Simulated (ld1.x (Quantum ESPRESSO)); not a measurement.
Pseudopotential generation for lanthanum: ultrasoft, PBE, scalar-relativistic.

Input for ld1.x (Quantum ESPRESSO) 7.5:

```
&input
   title='La', zed=57., rel=1, dft='PBE', iswitch=3,
   config='[Xe] 4f0 5d1 6s2 6p0',
   nld=4, rlderiv=5.05, eminld=-2.0, emaxld=5.0, deld=0.02
 /
 &inputp
   pseudotype=3, tm=.true., lloc=-1, rcloc=1.35,
   nlcc=.true., rcore=0.95,
   which_augfun='PSQ', rmatch_augfun=0.85,
   file_pseudopw='La.UPF', file_wfcaegen='ae.wfc', file_wfcncgen='nc.wfc', file_beta='beta', file_chi='chi', file_wfcusgen='us.wfc'
 /
8
6S  1  0   2.00   0.00  4.40  4.65  0.0
6S  1  0   0.00   0.25  4.40  4.65  0.0
6P  2  1   0.00   0.00  3.00  3.60  0.0
6P  2  1   0.00   3.50  3.00  3.60  0.0
5D  3  2   1.00   0.00  2.75  3.25  0.0
5D  3  2   0.00   1.45  2.75  3.25  0.0
4F  4  3   0.00   0.00  0.85  1.05  0.0
4F  4  3   0.00   2.50  0.85  1.05  0.0
 &test
   configts(1)='4f0 5d1 6s2 6p0'
 /
```

Command:

```bash
ld1.x < La.in > La.out
```

Output (shortened: banner, matrices, multipoles, cross overlaps and the repeated all-electron block are left out):

```
[... start of the log left out ...]

      Generating local potential from pseudized AE potential:
      Matching radius rcloc =   1.3500

      Local pseudo, rcloc= 1.359 Estimated cut-off energy=    13.26 Ry

      Computing core charge for nlcc:

       r > 0.96 : true rho core
       r < 0.96 : rho core = a sin(br)/r    a=  29.16  b=   2.65

      Integrated core pseudo-charge :  21.73
      Wfc-us  6S rcutus= 4.627  Estimated cut-off energy=     5.92 Ry
      Wfc-us  6S rcutus= 4.627  Estimated cut-off energy=     3.69 Ry
      Wfc-us  6P rcutus= 3.604  Estimated cut-off energy=    12.88 Ry
      Wfc-us  6P rcutus= 3.604  Estimated cut-off energy=    11.74 Ry
      Wfc-us  5D rcutus= 3.261  Estimated cut-off energy=    10.82 Ry
      Wfc-us  5D rcutus= 3.261  Estimated cut-off energy=    20.31 Ry
      Wfc-us  4F rcutus= 1.059  Estimated cut-off energy=   138.25 Ry
      Wfc-us  4F rcutus= 1.059  Estimated cut-off energy=   154.68 Ry

     Q pseudized with Bessel functions
     Expected ecutrho=     809.0659 due to l1=  3   l2=  3

       Warning: n=1, l=0 expected 0 nodes, found 1
       Setting wfc to zero for this iteration
       (This warning will only be printed once per wavefunction)

       Zero norm: self consistency problem; state:  3 (l=  0, j=0.0)

 %%%%%%%%%%%%%%%%%%%%%%%%%%%%%%%%%%%%%%%%%%%%%%%%%%%%%%%%%%%%%%%%%%%%%%%%%%%%%%
     Error in routine chargeps (1):
     negative rho
 %%%%%%%%%%%%%%%%%%%%%%%%%%%%%%%%%%%%%%%%%%%%%%%%%%%%%%%%%%%%%%%%%%%%%%%%%%%%%%

     stopping ...
```

The run stopped because the pseudo-density turned negative during the self-consistent test, most likely because a state had been found with a wrong node count and its wave set to zero before.

The run took about 0.76 s on one core of a shared server CPU.
